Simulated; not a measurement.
The numbers below are computed, except where a source is named.
Hf5+, 67 electrons, occupied as [Xe] 4f(5/2: 6, 7/2: 6) 5d(3/2: 1, 5/2: 0) (not the ground configuration).

Level of theory: Dirac Kohn-Sham, PBE, spin-unpolarised, spherical densities, finite nucleus; Fermi nuclear charge, rms radius 5.347 fm (a radial shooting solver on a logarithmic mesh with Libxc functionals).

Energy parts (eV):
total: -410597.23
kinetic: 459165.84
electron-nucleus: -1017443.47
Hartree: 156030.82
exchange-correlation: -8350.42

Orbitals (lengths in bohr, moments of r in powers of bohr; <r^-3> diverges for s and p1/2; r(max) is where P^2 peaks):
| orbital | occ. | eigenvalue (eV) | r(max) | <r> | <r^-3> | <r^2> |
|---|---|---|---|---|---|---|
| 1s1/2 | 2 | -65253.75 | 0.01190 | 0.01899 | - | 0.0004952 |
| 2s1/2 | 2 | -11217.11 | 0.06826 | 0.07978 | - | 0.007585 |
| 2p1/2 | 2 | -10718.25 | 0.05092 | 0.06613 | - | 0.005433 |
| 2p3/2 | 4 | -9526.640 | 0.05754 | 0.07385 | 14840 | 0.006640 |
| 3s1/2 | 2 | -2617.247 | 0.1924 | 0.2082 | - | 0.04969 |
| 3p1/2 | 2 | -2395.664 | 0.1804 | 0.1981 | - | 0.04572 |
| 3p3/2 | 4 | -2140.356 | 0.1941 | 0.2125 | 3318 | 0.05238 |
| 3d3/2 | 4 | -1764.558 | 0.1524 | 0.1864 | 570.8 | 0.04081 |
| 3d5/2 | 6 | -1708.899 | 0.1562 | 0.1908 | 490.1 | 0.04265 |
| 4s1/2 | 2 | -588.7743 | 0.4374 | 0.4669 | - | 0.2462 |
| 4p1/2 | 2 | -497.7999 | 0.4378 | 0.4729 | - | 0.2547 |
| 4p3/2 | 4 | -438.8244 | 0.4665 | 0.5051 | 767.6 | 0.2902 |
| 4d3/2 | 4 | -288.9791 | 0.4645 | 0.5239 | 115.4 | 0.3182 |
| 4d5/2 | 6 | -278.0821 | 0.4736 | 0.5349 | 97.17 | 0.3315 |
| 4f5/2 | 6 | -92.0140 | 0.4450 | 0.6201 | 17.48 | 0.4772 |
| 4f7/2 | 6 | -90.0906 | 0.4498 | 0.6284 | 16.72 | 0.4904 |
| 5s1/2 | 2 | -131.9423 | 0.9936 | 1.088 | - | 1.325 |
| 5p1/2 | 2 | -104.3382 | 1.062 | 1.182 | - | 1.573 |
| 5p3/2 | 4 | -94.9751 | 1.136 | 1.265 | 121.3 | 1.800 |
| 5d3/2 | 1 | -56.8774 | 1.379 | 1.600 | 12.01 | 2.910 |
| 5d5/2 | 0 | -55.7591 | 1.408 | 1.631 | 10.11 | 3.022 |

The highest occupied level is 5d3/2 at -56.877 eV. The electron density at the nucleus is 1.209e+06 e/bohr^3. Summed over all electrons, <r^2> = 28.01 bohr^2, which gives a Langevin (diamagnetic) susceptibility term of -22.2 x 10^-6 cm^3/mol. The density falls to 0.001 e/bohr^3 at r = 2.92 bohr.

Time and hardware: the run behind this took 0.17 s on one thread (processor not recorded).
